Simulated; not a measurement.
`CC[SiH](F)F` + `CC#C[O][GeH3]` → `F[SiH](F)[O][GeH3]` + `CC#CCC`  (formal exchange of groups at the Si–C bond)

Gas-phase electronic energies from the program, PBE0-D4/def2-TZVP geometries. CCSD(T)/CBS is the MP2 limit (def2-TZVPP, def2-QZVPP) plus CCSD(T) − MP2 in def2-TZVPP, frozen cores. Functionals use def2-TZVPP. B3LYP here is the variant with VWN-RPA as its local correlation; programs differ in this. For Ge outer-core shells are correlated without core-valence functions, which leaves a few kJ/mol of doubt a bond. Scalar relativity is left out up to krypton. Each species was taken in one conformer, which may not be the lowest.

`CC[SiH](F)F`:

```xyz
11

C     0.625    1.068    0.695
C     0.333    0.272   -0.577
Si   -0.788   -1.172   -0.323
F    -0.154   -2.168    0.746
F    -2.174   -0.681    0.288
H     1.291    1.909    0.490
H    -0.292    1.470    1.131
H     1.104    0.444    1.453
H     1.263   -0.105   -1.020
H    -0.122    0.914   -1.340
H    -1.086   -1.952   -1.543
```

`CC#C[O][GeH3]`:

```xyz
11

C     1.564   -1.591   -1.176
C     0.802   -0.839   -0.193
C     0.182   -0.229    0.636
O    -0.478    0.418    1.544
Ge   -1.644    1.689    0.971
H     1.474   -2.668   -1.008
H     1.211   -1.386   -2.190
H     2.626   -1.337   -1.139
H    -2.679    0.985    0.086
H    -2.228    2.229    2.276
H    -0.829    2.729    0.193
```

`F[SiH](F)[O][GeH3]`:

```xyz
9

F    -0.461    0.075    2.324
Si    0.728   -0.291    1.340
F     1.667    0.988    1.310
O     0.176   -0.625   -0.122
Ge   -0.730    0.179   -1.438
H     1.476   -1.425    1.890
H    -1.706   -0.879   -1.960
H    -1.455    1.396   -0.849
H     0.304    0.583   -2.495
```

`CC#CCC`:

Cartesian coordinates in Å:
```
C 1.862 -0.066 -2.008
C 0.749 0.101 -1.092
C -0.176 0.243 -0.337
C -1.281 0.398 0.597
C -1.045 -0.321 1.923
H 1.563 -0.637 -2.891
H 2.688 -0.599 -1.530
H 2.241 0.902 -2.348
H -1.449 1.464 0.780
H -2.199 0.022 0.132
H -0.906 -1.392 1.764
H -0.150 0.063 2.417
H -1.896 -0.180 2.593
```

| level | ΔE (kJ/mol) | difference from CCSD(T)/CBS |
| --- | --- | --- |
| PBE-D4 | -178.8 | 31.3 |
| PBE0-D4 | -189.5 | 20.6 |
| B3LYP-D4 | -197.1 | 13.0 |
| ωB97X-V | -196.9 | 13.2 |
| ωB97M-V | -199.6 | 10.5 |
| B2PLYP | -204.9 | 5.2 |
| PBE | -179.2 | 30.9 |
| r2SCAN | -196.2 | 13.9 |
| B3LYP | -197.8 | 12.3 |
| HF/def2-TZVPP | -223.6 | -13.5 |
| MP2/def2-TZVPP | -212.7 | -2.6 |
| SCS-MP2/def2-TZVPP | -213.6 | -3.5 |
| CCSD/def2-TZVPP | -210.9 | -0.8 |
| HF/def2-QZVPP | -226.2 | -16.1 |
| SCS-MP2/def2-QZVPP | -216.0 | -5.9 |
| HF/CBS(def2) | -226.5 | -16.4 |
| CCSD(T)/CBS | -210.1 | 0 |

Largest T1 diagnostic among the species: 0.012.

In def2-TZVPP, CCSD(T) changes the Hartree–Fock value by +16.1 kJ/mol (the triples alone add +3.4 kJ/mol) and MP2 changes it by +11.0 kJ/mol. From PBE to PBE0 (25 % exact exchange), in def2-TZVPP and without D4, ΔE moves by −10.7 kJ/mol.

CCSD(T)/CBS has its own doubt, a few kJ/mol and more with outer-core shells, so smaller differences from it don't rank the levels.

Wall times of runs on species here (9 to 13 atoms): PBE-D4/def2-TZVPP single point (4 runs), 2.1 to 4.1 s each; B3LYP-D4/def2-TZVPP single point (4 runs), 3.5 to 8 s each; B97M-V/def2-TZVPP single point (3 runs), 5.5 to 15 s each; wB97M-V/def2-TZVPP single point (4 runs), 7 to 20 s each; MP2/def2-QZVPP single point (4 runs), 20 to 34 s each; CCSD(T)/def2-TZVPP single point (4 runs), 96 s to 6.3 min each. They ran on 4 threads of various Arm Neoverse and Intel Xeon processors. The hosts were shared, and the program was a development build.
